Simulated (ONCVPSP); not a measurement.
An all-electron radial function and its pseudo partner (radium (Ra))

Columns: radius, all-electron u(r) and pseudo u(r) of the 6s shell (level -34.74 eV) of radium in the configuration [Xe] 4f14 5d10 6s2 6p6 7s2; BLYP, scalar-relativistic, ONCV scheme, ONCVPSP 4.0.1.

```csv
r (bohr),all-electron,pseudo
0.148,-0.1511,0.0798
0.295,0.3200,0.1648
0.443,-0.2308,0.2601
0.590,-0.5091,0.3645
0.738,-0.3129,0.4758
0.885,0.0776,0.5853
1.033,0.4526,0.6854
1.180,0.7201,0.7656
1.328,0.8727,0.8197
1.475,0.9288,0.8426
1.623,0.9167,0.8346
1.770,0.8615,0.7989
1.918,0.7815,0.7410
2.065,0.6918,0.6690
2.213,0.6003,0.5894
2.360,0.5138,0.5095
2.508,0.4343,0.4330
2.655,0.3641,0.3639
2.802,0.3031,0.3030
2.950,0.2504,0.2504
3.098,0.2058,0.2058
3.245,0.1687,0.1687
3.393,0.1376,0.1376
3.540,0.1121,0.1121
3.688,0.0909,0.0909
3.835,0.0737,0.0737
```

Q: How many radial nodes do the two functions have?

A: The all-electron 6s function has n − l − 1 = 5 (the table is too coarse to show those close to the nucleus); the pseudo-wave has 0, since the states of the same l below it are removed with the core.

Q: At about which radius was the pseudo-wave matched?

A: 2.95 bohr. The columns agree to 0.0005 from 2.65 bohr on; several derivatives are matched, so the curves merge somewhat inside the radius.

Q: Is the pseudo-wave norm-conserving?

A: Yes: the ONCV scheme keeps the norm inside the radius equal to the all-electron one, which fixes the energy derivative of the logarithmic derivative at the level.

Cost: the ONCVPSP run behind this took 4.2 s (wall time) on one thread (processor not recorded).
